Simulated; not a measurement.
Reactions of H₆O₅Si₂, SMILES `O[SiH2]O[Si](O)(O)O`.

Computed with an electronic-structure code on PBE0-D4/def2-TZVP structures; ΔE is electronic, products minus reactants. CBS: MP2 limit from def2 TZ/QZ plus the TZ coupled-cluster correction, frozen cores. This one scheme is used for every species. DFT in def2-TZVPP. For Se outer-core shells are correlated without core-valence functions, which leaves a few kJ/mol of doubt a bond. Scalar relativity is left out up to krypton. One conformer a species, not always the lowest.

```
                                                                            reaction  ωB97X-V (kcal/mol)
          `O[SiH2]O[Si](O)(O)O` + dimethylamine → `CN(C)[SiH2]O` + orthosilicic acid                15.9
`O[SiH2]O[Si](O)(O)O` + `N[SiH2][AlH2]` → `O[SiH2]N[SiH2][AlH2]` + orthosilicic acid                13.9
                    `O[SiH2]O[Si](O)(O)O` + `FBS` → `O[SiH2]SBF` + orthosilicic acid                16.6
                        `O[SiH2]O[Si](O)(O)O` + H₂O → orthosilicic acid + `O[SiH2]O`                 4.9
                   `O[SiH2]O[Si](O)(O)O` + H₂Se → `O[SiH2][SeH]` + orthosilicic acid                16.0
             `O[SiH2]O[Si](O)(O)O` + `O[SiH2]F` → `O[Si](O)(O)O[SiH2]F` + `O[SiH2]O`                 1.6
                            `O[SiH2]O[Si](O)(O)O` + H₂ → silanol + orthosilicic acid                27.2
            `O[SiH2]O[Si](O)(O)O` + `N=C(N)S` → `N=C(S)N[SiH2]O` + orthosilicic acid                17.9
```

Problem. Give the CCSD(T)/CBS values in the same order. (Estimate.)

Solution. The calculation gave: 15.8, 13.5, 16.5, 5.8, 15.4, 1.4, 28.0, 17.7 kcal/mol.

Largest T1 diagnostic: 0.014, for `FBS`.

Wall times of runs on species here (2 to 14 atoms): PBE0-D4/def2-TZVPP single point (18 runs), 0.05 to 20 s each on 2 to 4 threads, plus one NVIDIA H100 GPU for 3 of the runs; PBE0-D4/def2-TZVP vibrational analysis (13 runs), 0.15 s to 4.1 min each on 2 to 4 threads. They ran on various AMD EPYC, Arm Neoverse and Intel Xeon processors (where recorded). Some hosts and some GPUs were shared, and the program was a development build.
